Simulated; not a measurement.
Results of a calculation; reference values are marked as such.
The technetium ion Tc8+, configuration [Ne] 3s2 3p5 3d10 4s2 4p6 (not the ground configuration). Level of theory: scalar-relativistic Kohn-Sham, r2SCAN, spin-polarised, spherical densities, finite nucleus; open shells are filled with parallel spins first (spin-orbit coupling, left out, can overturn this in heavy ions); meta-GGA in the generalised Kohn-Sham scheme; Fermi nuclear charge, rms radius 4.4112 fm (a radial shooting solver on a logarithmic mesh with Libxc functionals).

Unscreened Slater integrals over Kohn-Sham orbitals (eV). They are taken over the spin-up orbitals.

integral    value
F0(4p,4p)  23.372
F2(4p,4p)  12.436
F0(4p,4s)  24.072
G1(4p,4s)  16.510
F0(4p,3d)  29.929
F2(4p,3d)  7.4860
G1(4p,3d)  2.4298
G3(4p,3d)  2.3753
F0(4s,4s)  24.859
F0(4s,3d)  31.445
G2(4s,3d)  2.6907
F0(3d,3d)  63.320
F2(3d,3d)  31.449
F4(3d,3d)  20.041

The calculation behind this took 0.15 s on one thread (processor not recorded).
